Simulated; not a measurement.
Reactions of CH8AlNSi (`CN[SiH2][AlH2]`).

Program: an electronic-structure code. Geometries: PBE0-D4/def2-TZVP. ΔE: electronic, gas phase. CCSD(T)/CBS is the MP2 limit (def2-TZVPP, def2-QZVPP) plus CCSD(T) − MP2 in def2-TZVPP, frozen cores. This one scheme is used for every species. Functionals use def2-TZVPP. Triplets are unrestricted, without spin–orbit coupling. Elements past krypton have def2 core potentials. For Br, Ga, Se, Te outer-core shells are correlated without core-valence functions, which leaves a few kJ/mol of doubt a bond. Scalar relativity is left out up to krypton. One conformer a species, not always the lowest. Close contacts that the SMILES don't draw, and that count in the energies: Al···Te 2.86 Å in `O=C[Te][SiH2][AlH2]`.

```
                                                                      reaction  CCSD(T)/CBS(def2) (eV)
                           `CN[SiH2][AlH2]` + `BS` → `B[S][AlH2]` + `CN[SiH3]`                   -1.21
                            `CN[SiH2][AlH2]` + HBr → `[AlH2][Br]` + `CN[SiH3]`                       ?
                               `CN[SiH2][AlH2]` + H–F → `CN[SiH2]F` + `[AlH3]`                   -1.72
                                 `CN[SiH2][AlH2]` + H₂ → `CN[SiH3]` + `[AlH3]`                   -0.28
                       `CN[SiH2][AlH2]` + SiH₄ → `[AlH2][SiH2][SiH3]` + CH₃NH₂                       ?
                        `CN[SiH2][AlH2]` → `[CH2]` (triplet) + `N[SiH2][AlH2]`                    4.04
            `CN[SiH2][AlH2]` + `[SiH3][SeH]` → `[AlH2][Se][SiH3]` + `CN[SiH3]`                   -1.53
                          `CN[SiH2][AlH2]` + `BN` → `B[NH][AlH2]` + `CN[SiH3]`                   -0.98
`CN[SiH2][AlH2]` + `[NH2][GaH][CH2]F` → `C[CH](F)[GaH][NH2]` + `N[SiH2][AlH2]`                       ?
                `CN[SiH2][AlH2]` + `O=C[TeH]` → `O=C[Te][SiH2][AlH2]` + CH₃NH₂                   -0.65
```

Fill in the missing values. (Estimate.)

The calculation gave: `CN[SiH2][AlH2]` + HBr → `[AlH2][Br]` + `CN[SiH3]`: -1.88 eV; `CN[SiH2][AlH2]` + SiH₄ → `[AlH2][SiH2][SiH3]` + CH₃NH₂: +0.19 eV; `CN[SiH2][AlH2]` + `[NH2][GaH][CH2]F` → `C[CH](F)[GaH][NH2]` + `N[SiH2][AlH2]`: -0.62 eV.

Largest T1 diagnostic: 0.016, for `O=C[TeH]`.

Wall-clock times of runs on species here (2 to 12 atoms): PBE0-D4/def2-TZVPP single point (23 runs), 0.05 to 5.5 s each on 2 to 4 threads; PBE0-D4/def2-TZVP relaxation (23 runs), 0.15 to 77 s each on 2 to 4 threads; CCSD(T)/def2-TZVPP single point (23 runs), 0.1 s to 5.9 min each on 2 to 4 threads, plus one NVIDIA H100 GPU for one of the runs; PBE0-D4/def2-TZVP vibrational analysis (20 runs), 0.15 s to 3.6 min each on 2 to 4 threads. They ran on various AMD EPYC, Arm Neoverse and Intel Xeon processors (where recorded). Some hosts and some GPUs were shared, and the program was a development build.
